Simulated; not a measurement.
CrCl hexadecafluorophthalocyanine (CrC32N8ClF16). Charge 0, multiplicity 4. Geometry PBE-D4/def2-SVP; atoms count from 1.

Cartesian coordinates in Å:
```
F 7.4262 -2.3684 -1.0289
C 6.0977 -2.3147 -1.1138
C 5.4229 -3.2886 -1.8860
F 6.1377 -4.2281 -2.5036
C 4.0208 -3.2741 -2.0061
F 3.4242 -4.2086 -2.7400
C 3.3145 -2.2640 -1.3410
C 3.9920 -1.2863 -0.5657
C 5.3870 -1.3022 -0.4425
F 6.0585 -0.4065 0.2748
C 2.9674 -0.4057 -0.0195
N 3.2376 0.6297 0.7601
C 2.3089 1.4237 1.2699
N 0.9380 1.3418 1.0949
C 0.3361 2.3700 1.8000
N -0.9567 2.6416 1.8873
C -1.8965 1.9275 1.2876
N -1.7273 0.8135 0.4832
C -2.9706 0.3770 0.0585
N -3.2403 -0.6547 -0.7260
C -2.3121 -1.4525 -1.2305
N -0.9412 -1.3707 -1.0557
C -0.3393 -2.3989 -1.7609
N 0.9539 -2.6667 -1.8535
C 1.8932 -1.9561 -1.2489
N 1.7241 -0.8423 -0.4442
C -1.3708 -3.1934 -2.4151
C -1.3120 -4.3324 -3.2280
F -0.1682 -4.9220 -3.5625
C -2.5234 -4.8655 -3.7067
F -2.5172 -5.9460 -4.4860
C -3.7626 -4.2710 -3.3735
F -4.8837 -4.8107 -3.8498
C -3.8212 -3.1288 -2.5533
F -5.0063 -2.6013 -2.2617
C -2.6150 -2.5966 -2.0806
C -3.9969 1.2429 0.6245
C -5.3939 1.2411 0.5256
F -6.0658 0.3425 -0.1877
C -6.1061 2.2405 1.2147
F -7.4361 2.2811 1.1475
C -5.4313 3.2145 1.9868
F -6.1475 4.1411 2.6219
C -4.0276 3.2132 2.0889
F -3.4314 4.1450 2.8265
C -3.3194 2.2207 1.3997
C 1.3657 3.1495 2.4749
C 1.3047 4.2707 3.3121
F 0.1606 4.8576 3.6502
C 2.5145 4.7903 3.8090
F 2.5068 5.8578 4.6062
C 3.7538 4.1958 3.4761
F 4.8733 4.7224 3.9705
C 3.8140 3.0670 2.6378
F 4.9988 2.5366 2.3500
C 2.6099 2.5527 2.1406
Cr 0.0148 0.1282 -0.1746
Cl 0.1625 1.4205 -1.9332
```

Single mean-field runs in def2-SVP are fitted with def2-universal-jkfit.

Q: Estimate the Mulliken populations from the PBE0/def2-SVP orbitals of the program.

A: 
```json
{"atom": "F1", "charge (e)": "-0.17", "spin (α − β)": "0.00", "d electrons": "–"}
{"atom": "C2", "charge (e)": "0.16", "spin (α − β)": "0.00", "d electrons": "–"}
{"atom": "C3", "charge (e)": "0.16", "spin (α − β)": "0.00", "d electrons": "–"}
{"atom": "F4", "charge (e)": "-0.17", "spin (α − β)": "0.00", "d electrons": "–"}
{"atom": "C5", "charge (e)": "0.22", "spin (α − β)": "0.00", "d electrons": "–"}
{"atom": "F6", "charge (e)": "-0.16", "spin (α − β)": "0.00", "d electrons": "–"}
{"atom": "C7", "charge (e)": "-0.05", "spin (α − β)": "0.00", "d electrons": "–"}
{"atom": "C8", "charge (e)": "-0.05", "spin (α − β)": "0.00", "d electrons": "–"}
{"atom": "C9", "charge (e)": "0.22", "spin (α − β)": "0.00", "d electrons": "–"}
{"atom": "F10", "charge (e)": "-0.16", "spin (α − β)": "0.00", "d electrons": "–"}
{"atom": "C11", "charge (e)": "0.20", "spin (α − β)": "0.02", "d electrons": "–"}
{"atom": "N12", "charge (e)": "-0.09", "spin (α − β)": "-0.01", "d electrons": "–"}
{"atom": "C13", "charge (e)": "0.20", "spin (α − β)": "0.02", "d electrons": "–"}
{"atom": "N14", "charge (e)": "-0.46", "spin (α − β)": "-0.07", "d electrons": "–"}
{"atom": "C15", "charge (e)": "0.20", "spin (α − β)": "0.02", "d electrons": "–"}
{"atom": "N16", "charge (e)": "-0.09", "spin (α − β)": "-0.01", "d electrons": "–"}
{"atom": "C17", "charge (e)": "0.20", "spin (α − β)": "0.02", "d electrons": "–"}
{"atom": "N18", "charge (e)": "-0.46", "spin (α − β)": "-0.07", "d electrons": "–"}
{"atom": "C19", "charge (e)": "0.20", "spin (α − β)": "0.02", "d electrons": "–"}
{"atom": "N20", "charge (e)": "-0.09", "spin (α − β)": "-0.01", "d electrons": "–"}
{"atom": "C21", "charge (e)": "0.20", "spin (α − β)": "0.02", "d electrons": "–"}
{"atom": "N22", "charge (e)": "-0.46", "spin (α − β)": "-0.07", "d electrons": "–"}
{"atom": "C23", "charge (e)": "0.20", "spin (α − β)": "0.02", "d electrons": "–"}
{"atom": "N24", "charge (e)": "-0.09", "spin (α − β)": "-0.01", "d electrons": "–"}
{"atom": "C25", "charge (e)": "0.20", "spin (α − β)": "0.02", "d electrons": "–"}
{"atom": "N26", "charge (e)": "-0.46", "spin (α − β)": "-0.07", "d electrons": "–"}
{"atom": "C27", "charge (e)": "-0.05", "spin (α − β)": "0.00", "d electrons": "–"}
{"atom": "C28", "charge (e)": "0.22", "spin (α − β)": "0.00", "d electrons": "–"}
{"atom": "F29", "charge (e)": "-0.16", "spin (α − β)": "0.00", "d electrons": "–"}
{"atom": "C30", "charge (e)": "0.16", "spin (α − β)": "0.00", "d electrons": "–"}
{"atom": "F31", "charge (e)": "-0.17", "spin (α − β)": "0.00", "d electrons": "–"}
{"atom": "C32", "charge (e)": "0.16", "spin (α − β)": "0.00", "d electrons": "–"}
{"atom": "F33", "charge (e)": "-0.17", "spin (α − β)": "0.00", "d electrons": "–"}
{"atom": "C34", "charge (e)": "0.22", "spin (α − β)": "0.00", "d electrons": "–"}
{"atom": "F35", "charge (e)": "-0.16", "spin (α − β)": "0.00", "d electrons": "–"}
{"atom": "C36", "charge (e)": "-0.05", "spin (α − β)": "0.00", "d electrons": "–"}
{"atom": "C37", "charge (e)": "-0.05", "spin (α − β)": "0.00", "d electrons": "–"}
{"atom": "C38", "charge (e)": "0.22", "spin (α − β)": "0.00", "d electrons": "–"}
{"atom": "F39", "charge (e)": "-0.16", "spin (α − β)": "0.00", "d electrons": "–"}
{"atom": "C40", "charge (e)": "0.16", "spin (α − β)": "0.00", "d electrons": "–"}
{"atom": "F41", "charge (e)": "-0.17", "spin (α − β)": "0.00", "d electrons": "–"}
{"atom": "C42", "charge (e)": "0.16", "spin (α − β)": "0.00", "d electrons": "–"}
{"atom": "F43", "charge (e)": "-0.17", "spin (α − β)": "0.00", "d electrons": "–"}
{"atom": "C44", "charge (e)": "0.22", "spin (α − β)": "0.00", "d electrons": "–"}
{"atom": "F45", "charge (e)": "-0.16", "spin (α − β)": "0.00", "d electrons": "–"}
{"atom": "C46", "charge (e)": "-0.05", "spin (α − β)": "0.00", "d electrons": "–"}
{"atom": "C47", "charge (e)": "-0.05", "spin (α − β)": "0.00", "d electrons": "–"}
{"atom": "C48", "charge (e)": "0.22", "spin (α − β)": "0.00", "d electrons": "–"}
{"atom": "F49", "charge (e)": "-0.16", "spin (α − β)": "0.00", "d electrons": "–"}
{"atom": "C50", "charge (e)": "0.16", "spin (α − β)": "0.00", "d electrons": "–"}
{"atom": "F51", "charge (e)": "-0.17", "spin (α − β)": "0.00", "d electrons": "–"}
{"atom": "C52", "charge (e)": "0.16", "spin (α − β)": "0.00", "d electrons": "–"}
{"atom": "F53", "charge (e)": "-0.17", "spin (α − β)": "0.00", "d electrons": "–"}
{"atom": "C54", "charge (e)": "0.22", "spin (α − β)": "0.00", "d electrons": "–"}
{"atom": "F55", "charge (e)": "-0.16", "spin (α − β)": "0.00", "d electrons": "–"}
{"atom": "C56", "charge (e)": "-0.05", "spin (α − β)": "0.00", "d electrons": "–"}
{"atom": "Cr57", "charge (e)": "0.79", "spin (α − β)": "3.12", "d electrons": "4.40"}
{"atom": "Cl58", "charge (e)": "-0.21", "spin (α − β)": "-0.01", "d electrons": "–"}
```
Mulliken values depend strongly on the basis.

Q: Where does the spin sit?

A: Summed by element: F 0.01, C 0.22, N -0.33, Cr 3.12, Cl -0.01, of 3 unpaired in all. Largest on single atoms: Cr57 3.12, N14 -0.07, N26 -0.07.

Q: And the Mayer bond orders between heavy atoms (over 0.3, the first 40 of 69)?

A: N14–Cr57 0.56 (1.98 Å); N18–Cr57 0.56 (1.98 Å); N22–Cr57 0.56 (1.98 Å); N26–Cr57 0.56 (1.98 Å); Cr57–Cl58 1.16 (2.19 Å); F1–C2 1.11 (1.33 Å); C2–C3 1.26 (1.41 Å); C2–C9 1.28 (1.41 Å); C3–F4 1.11 (1.33 Å); C3–C5 1.28 (1.41 Å); C5–F6 1.19 (1.33 Å); C5–C7 1.25 (1.40 Å); C7–C8 1.37 (1.42 Å); C7–C25 1.06 (1.46 Å); C8–C9 1.25 (1.40 Å); C8–C11 1.06 (1.46 Å); C9–F10 1.19 (1.33 Å); C11–N12 1.59 (1.32 Å); C11–N26 1.20 (1.38 Å); N12–C13 1.59 (1.32 Å); C13–N14 1.20 (1.38 Å); C13–C56 1.06 (1.46 Å); N14–C15 1.20 (1.38 Å); C15–N16 1.59 (1.32 Å); C15–C47 1.06 (1.46 Å); N16–C17 1.59 (1.32 Å); C17–N18 1.20 (1.38 Å); C17–C46 1.06 (1.46 Å); N18–C19 1.20 (1.38 Å); C19–N20 1.59 (1.32 Å); C19–C37 1.06 (1.46 Å); N20–C21 1.59 (1.32 Å); C21–N22 1.20 (1.38 Å); C21–C36 1.06 (1.46 Å); N22–C23 1.20 (1.38 Å); C23–N24 1.59 (1.32 Å); C23–C27 1.06 (1.46 Å); N24–C25 1.59 (1.32 Å); C25–N26 1.20 (1.38 Å); C27–C28 1.25 (1.40 Å).
